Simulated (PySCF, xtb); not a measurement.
C2H9ClSi3, SMILES C[Si@@H]1C[SiH2][Si@@H]1Cl.

GFN2-xTB in xtb at its own geometry gives an orbital gap of 3.47 eV and a dipole moment of 1.46 D.

Coordinates come from a r2SCAN-D4/def2-SVP optimisation. The structure was generated by enumeration; whether it is a known compound was not checked.

Problem. What does PBE0/def2-TZVP (PySCF) give? (Estimate from the structure and the level; the computed values follow.)

Solution. gap 6.02 eV (levels -7.01 and -0.99 eV), dipole 2.07 D.
